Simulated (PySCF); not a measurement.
C4H3N2 (SMILES [c]1cnccn1), doublet, at a GFN2-xTB geometry.

PySCF was given this input:
```python
from pyscf import gto, scf, dft, solvent

mol = gto.Mole()
mol.atom = '''
    C     0.94981962    0.99446275    0.00309143
    N    -0.28982041    1.33304898   -0.00013656
    C    -1.25884528    0.43465061   -0.00323323
    C    -0.88376033   -0.90452720   -0.00286618
    N     0.38711950   -1.25741399    0.00044031
    C     1.33544724   -0.34372978    0.00348783
    H    -2.28641454    0.76925018   -0.00588240
    H    -1.61069132   -1.70419822   -0.00525117
    H     2.36004480   -0.67963519    0.00612822
'''
mol.basis = '6-31g'
mol.spin = 1
mol.verbose = 4
mol.build()

mf = dft.UKS(mol)
mf.xc = 'b3lyp'
mf = mf.PCM()
mf.with_solvent.method = 'IEF-PCM'
mf.with_solvent.eps = 1.8819
mf.with_solvent.vdw_scale = 1.4
mf.kernel()
```

What <S^2> does PySCF with B3LYP/6-31G, IEF-PCM(n-hexane) give?

0.755

Give the HOMO energy at the level B3LYP/6-31G, IEF-PCM(n-hexane).

-5.87 eV

These values belong to the state on which the SCF converged, which isn't shown to be the lowest.

Roughly what does it cost on one core?

roughly 30 core-seconds.
